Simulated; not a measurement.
Program: an electronic-structure code. Geometries: PBE0-D4/def2-TZVP. ΔE: electronic, gas phase. CBS: MP2 limit from def2 TZ/QZ plus the TZ coupled-cluster correction, frozen cores. This one scheme is used for every species. Functionals use def2-TZVPP. HSE06 is defined as in plane-wave codes. Scalar relativity is left out up to krypton. One conformer a species, not always the lowest.

`[SiH3][N]([SiH3])[Zn][N]([SiH3])[SiH3]` + CH₄ → `[CH3][Zn][N]([SiH3])[SiH3]` + `[SiH3]N[SiH3]`  (formal exchange of groups at a Zn–N bond)

CCSD(T)/CBS gives +13.5 kcal/mol.

Q: Another level gave +12.2 kcal/mol. Which?
A. BLYP-D4/def2-TZVPP
B. SCS-MP2/def2-TZVPP
C. HSE06/def2-TZVPP
D. PBE/def2-TZVPP

A: A. BLYP-D4 12.2, HSE06 10.3, SCS-MP2/def2-TZVPP 14.0, PBE 9.3 kcal/mol.

Largest T1 diagnostic among the species: 0.014.

Leaving LDA and LC-ωPBE aside and taking each functional with its dispersion term where it has one, the values, not all of them listed here, spread over 2.9 kcal/mol, from PBE-D4 to BHLYP-D4. From PBE to PBE0 (25 % exact exchange), in def2-TZVPP and without D4, ΔE moves by +0.9 kcal/mol. At CCSD(T), def2-SVP lies +2.9 kcal/mol from the extrapolated value and def2-TZVPP +0.3 kcal/mol.

CCSD(T)/CBS has its own doubt, a few kJ/mol, so smaller differences from it don't rank the levels.

Wall times of runs on species here (5 to 14 atoms): CCSD(T)/def2-SVP single point (2 runs), 0.2 to 3.7 s each on 2 threads; PBE0-D4/def2-TZVP vibrational analysis (3 runs), 1.7 s to 2.8 min each on 2 threads, plus one NVIDIA H100 GPU for one of the runs. The processor was AMD EPYC 7R13 (where recorded). Some hosts and some GPUs were shared, so the times are rough. The program was a development build.
